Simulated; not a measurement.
`C[O][Ga]([NH2])[F]`, charge 0, multiplicity 1.

Give a relaxed structure at PBE0-D4/def2-TZVP (the Gaussian-basis code of the program). (Estimate.)

Computed: 
Cartesian coordinates in Å:
```
C 0.6747 -1.2422 -1.0170
O -0.5656 -0.5809 -1.0842
Ga -1.0198 0.6712 0.0793
N 0.0133 1.3252 1.4032
F -2.5916 1.3822 -0.1830
H 1.5224 -0.5502 -0.9285
H 0.7205 -1.9474 -0.1774
H 0.8084 -1.8136 -1.9396
H 0.8182 0.8267 1.7420
H -0.3805 1.9289 2.1051
```
This is one stationary point; other conformers may exist.

Wall time of a run on this molecule: PBE0-D4/def2-TZVP vibrational analysis, 2.1 min. It ran on 4 threads of Arm Neoverse V2. Shared host; development build.
